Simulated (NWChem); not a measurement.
```
             SMILES   formula  geometry optimised at
-  ----------------  --------  ---------------------
A  C[O][Bi]([F])[F]  CH3BiF2O          PBE0/def2-SVP
B          O[SiH2]O    SiH4O2          PBE0/def2-SVP
C    [Cl][HfH2][Cl]   HfH2Cl2          PBE0/def2-SVP
D    [Cl][SnH2][Cl]   SnH2Cl2          PBE0/def2-SVP
```

### Question
Rank by lowest singlet excitation energy, lowest first, as NWChem gives it at B3LYP/def2-SVPD, TDA; def2 core potentials past Kr. Flexible species stand in one conformer each, which need not be the lowest.

### Answer
C (4.38 eV), A (5.06 eV), D (5.74 eV), B (7.43 eV)
